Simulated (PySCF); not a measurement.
C3H12OSi2, SMILES CC[SiH2]C[SiH2]O.

Geometry optimised at B3LYP-D3(BJ)/def2-SVP. This is a generated structure with no PubChem entry under its InChIKey; it may be hypothetical. One conformer was computed; it need not be the lowest.

Two levels are set side by side: TDA-PBE/def2-SVPD (PySCF) and TDA-ωB97X/def2-SVPD (PySCF). Vertical, same geometry. The lowest singlet is HOMO→LUMO 96 % with PBE and HOMO→LUMO 67 % with the other functional; states are paired by order. Differences are taken from unrounded values.

```
quantity                              TDA-ωB97X  TDA-PBE  TDA-PBE minus TDA-ωB97X
------------------------------------  ---------  -------  -----------------------
lowest singlet excitation (eV)             7.46     6.16                    -1.30
lowest triplet excitation (TDA) (eV)       7.14     5.92                    -1.22
```

Functionals without exact exchange tend to place singlet excitations lower, as here. Differences between two approximate levels are no errors against the true value.

Rough cost on one machine, each run with all the roots and properties that it gave: TDA-ωB97X against TDA-PBE about 8 times.
